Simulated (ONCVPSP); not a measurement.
## Building the ONCV potential for bromine (PBE, scalar-relativistic).

Input for ONCVPSP 4.0.1:

```
# ATOM AND REFERENCE CONFIGURATION
# atsym  z   nc   nv     iexc    psfile
  Br 35.00    6    2        4      upf
#
#   n    l    f
    1    0    2.00
    2    0    2.00
    2    1    6.00
    3    0    2.00
    3    1    6.00
    3    2   10.00
    4    0    2.00
    4    1    5.00
#
# PSEUDOPOTENTIAL AND OPTIMIZATION
# lmax
    2
#
#   l,   rc,      ep,       ncon, nbas, qcut
    0    1.05    0.00    4    7    7.80
    1    1.30    0.00    3    7    5.60
    2    1.30    0.46    4    7    8.70
#
# LOCAL POTENTIAL
# lloc, lpopt,  rc(5),   dvloc0
    4    4    0.85    6.00
#
# VANDERBILT-KLEINMAN-BYLANDER PROJECTORs
# l, nproj, debl
    0    2    3.10
    1    1    2.30
    2    2    2.60
#
# MODEL CORE CHARGE
# icmod, fcfact, rcfact
    3    4.50    1.00
#
# LOG DERIVATIVE ANALYSIS
# epsh1, epsh2, depsh
   -2.00    5.00    0.02
#
# OUTPUT GRID
# rlmax, drl
    6.00    0.01
#
# TEST CONFIGURATIONS
# ncnf
    4
# nvcnf
#   n    l    f
    2
    4    0    2.00
    4    1    4.00
#
    2
    4    0    2.00
    4    1    3.00
#
    2
    4    0    2.00
    4    1    2.00
#
    2
    4    0    1.00
    4    1    6.00
#
```

Command:

```bash
oncvpsp.x < Br.dat > Br.out
```

The program printed (shortened: citation, most of the input echo, consistency checks and plot data are left out):

```
ONCVPSP  (Optimized Norm-Conservinng Vanderbilt PSeudopotential)
scalar-relativistic version 4.0.1

#   n    l    f        energy (Ha)
    1    0    2.00    -4.8943222E+02
    2    0    2.00    -6.3690277E+01
    2    1    6.00    -5.6173473E+01
    3    0    2.00    -8.7490983E+00
    3    1    6.00    -6.3757134E+00
    3    2   10.00    -2.4518416E+00
    4    0    2.00    -7.3992800E-01
    4    1    5.00    -2.8883916E-01

Reference configufation results
  iterations    24
  all-electron total energy (Ha)   -2.60641272D+03

Begin loop to  construct optimized pseudo wave functions
and semi-local pseudopoentials for all angular momenta

   Wellstate for l =  0  n =  6
     eigenvalue =   2.3601
     asymptotic potential =   2.8601
     half-point radius =  3.3152

Calculating optimized projector #   1

 for l=   0

    Fraction of norm inside rc  0.123712
    Optimizing pswf for qcut=   7.82 a_B^-1,  ecut=  30.55 Ha

optimize: ERROR ps0norm > uunorm, code will stop
```

The run stopped because the continuity conditions at rc already need more norm inside rc than the all-electron wave has, so norm conservation cannot be met.

The run took about 0.32 s on one core of a shared server CPU.
